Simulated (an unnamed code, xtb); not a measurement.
## Two structures of C5H8B2

We compare I, a singlet given by its coordinates, with II, `BC1=CCC=C1B`, a singlet. Both are isolated molecules in the gas phase, relaxed with r2SCAN-D4/def2-SVP; the shapes shown needn't be the lowest conformers.

I (Å):

```xyz
15

C    -0.2391    0.9633    0.9318
C    -0.2296   -0.4052    0.3783
C     1.1266   -0.8342    0.3669
C     1.9587    0.1996    0.8326
C     1.1480    1.2973    1.1269
B    -0.4718    0.8311   -0.7848
B    -1.4668    1.7991    1.2931
H    -1.5943    0.9577   -1.2126
H     0.4866    1.1514   -1.4379
H    -1.3117    2.9305    1.6898
H    -2.5760    1.3357    1.1939
H    -1.0949   -1.0727    0.3688
H     1.4671   -1.8126    0.0179
H     3.0492    0.1788    0.8565
H     1.4945    2.2960    1.4044
```

Close contacts (Å): C1–C2 1.48, C1–C5 1.44, C1–B6 1.74, C1–B7 1.53, C2–C3 1.42, C2–B6 1.71, C3–C4 1.41, C4–C5 1.40, C2–H12 1.09, C3–H13 1.09, C4–H14 1.09, C5–H15 1.09, B6–H8 1.21, B6–H9 1.20, B7–H10 1.21, B7–H11 1.21.

II (Å):

```xyz
15

C    -0.3452    0.8628    1.1189
C    -1.3719    0.9114    0.2111
C    -0.8818    0.5740   -1.1579
C     0.5724    0.3174   -0.9396
C     0.9004    0.4818    0.3818
B    -0.5417    1.1690    2.6145
B     2.3307    0.2843    0.9149
H    -1.6503    1.4597    3.0040
H     0.3704    1.1296    3.4044
H    -2.4106    1.1617    0.4440
H    -1.0632    1.3906   -1.8862
H    -1.4064   -0.3012   -1.5925
H     1.2698    0.0375   -1.7341
H     2.6083    0.4292    2.0809
H     3.2009   -0.0267    0.1332
```

Quicker runs give these differences E(II) − E(I): GFN2-xTB +6.9 kcal/mol; HF/STO-3G −8.6 kcal/mol (at GFN2-xTB geometries); r2SCAN-D4/def2-SVP//GFN2-xTB +9.1 kcal/mol.

Estimate E(II) − E(I) at the level CCSD(T)/def2-SVP + ΔMP2/def2-TZVPP.

Calculated at CCSD(T)/def2-SVP + ΔMP2/def2-TZVPP: E(II) − E(I) = +6.5 kcal/mol, so structure I lies lower.

Level by level:

```csv
level,geometry,E(II) − E(I) (kcal/mol),departure from the last row (kcal/mol),"job, with rough time for the two"
GFN2-xTB,GFN2-xTB,+6.9,+0.5,optimisation
HF/STO-3G,GFN2-xTB,−8.6,−15.1,"single point, 0.84 s"
r2SCAN-D4/def2-SVP//GFN2-xTB,GFN2-xTB,+9.1,+2.6,"single point, 5.7 s"
r2SCAN-D4/def2-SVP,r2SCAN-D4/def2-SVP,+10.1,+3.6,"optimisation, 64 s"
HF/def2-SVP,r2SCAN-D4/def2-SVP,−6.6,−13.1,part of the CCSD(T) run
MP2/def2-SVP,r2SCAN-D4/def2-SVP,+10.4,+4.0,part of the CCSD(T) run
CCSD(T)/def2-SVP,r2SCAN-D4/def2-SVP,+5.2,−1.2,single point
CCSD(T)/def2-SVP + ΔMP2/def2-TZVPP,r2SCAN-D4/def2-SVP,+6.5,,"single point, 96 s"
```

HF/STO-3G, HF/def2-SVP put the two in the other order. The largest departure from CCSD(T)/def2-SVP + ΔMP2/def2-TZVPP is that of HF/STO-3G, 15.1 kcal/mol. The last row adds to CCSD(T) the change of the MP2 difference between the two basis sets, here +1.2 kcal/mol.

With thermal terms from frequencies at re-optimised GFN2-xTB minima (ideal gas, soft modes damped towards free rotors, one conformer each, 298.15 K, 1 atm): the zero-point term adds −1.1 kcal/mol; ΔH is +6.0 and ΔG +4.7 kcal/mol.

The correlated steps freeze 7 core orbitals. Run with the unnamed code, xtb 6.7.1; the last row on 2 threads of Intel(R) Xeon(R) Platinum 8259CL CPU @ 2.50GHz (Skylake/Cascade Lake) on a shared host.

Wall times with 15 atoms in the input: unnamed code (10 runs), 0.4 to 41 s each. They ran on 2 threads of Intel Xeon Platinum 8259CL (Skylake/Cascade Lake). The machines were shared with other jobs. The unnamed code was a development build.
